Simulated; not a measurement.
Results of a calculation; reference values are marked as such.
Problem. Coulomb parameter of the 4f shell of the dysprosium ion Dy3+ in the model configuration [Xe] 4f7 5d2, as a second difference U = [E(n + 1) + E(n - 1) - 2 E(n)] / (1)^2 with all orbitals relaxed. "Bare": the charge of the atom changes with n. "Screened": the 5d shell takes up the change at fixed total charge, which measures U(4f,4f) + U(5d,5d) - 2 U(4f,5d). Level of theory: scalar-relativistic Kohn-Sham, BLYP, spin-unpolarised, spherical densities, finite nucleus; Fermi nuclear charge, rms radius 5.2218 fm (a radial shooting solver on a logarithmic mesh with Libxc functionals). Estimate both.

Solution. U(bare) = 20.900 eV, U(screened by 5d) = 6.475 eV, against the Slater integral F0(4f,4f) = 34.110 eV with frozen orbitals.

Time and hardware: 5 timed runs behind this took 0.14 to 0.16 s of wall time each (median 0.14 s), on one thread (processor not recorded).
